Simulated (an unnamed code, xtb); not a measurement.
Molecule: sum formula GeHCl2 (charge 0, doublet). SMILES: [Cl][GeH][Cl]

Atoms: Ge1, Cl2, Cl3, H4. Bonds: Ge1-Cl2, Ge1-Cl3, Ge1-H4.

Optimised bond lengths (Å) and angles (degrees) at several levels: GFN1-xTB with xtb; PBE/def2-TZVP with the unnamed code; r2SCAN/def2-TZVP with the unnamed code.

| coordinate | GFN1-xTB | PBE/def2-TZVP | r2SCAN/def2-TZVP |
|---|---|---|---|
| Ge1-Cl2 | 2.155 | 2.178 | 2.155 |
| Ge1-H4 | 1.494 | 1.575 | 1.554 |
| Cl2-Ge1-Cl3 | 103.7 | 108.4 | 108.0 |
| Cl2-Ge1-H4 | 106.0 | 106.6 | 107.1 |
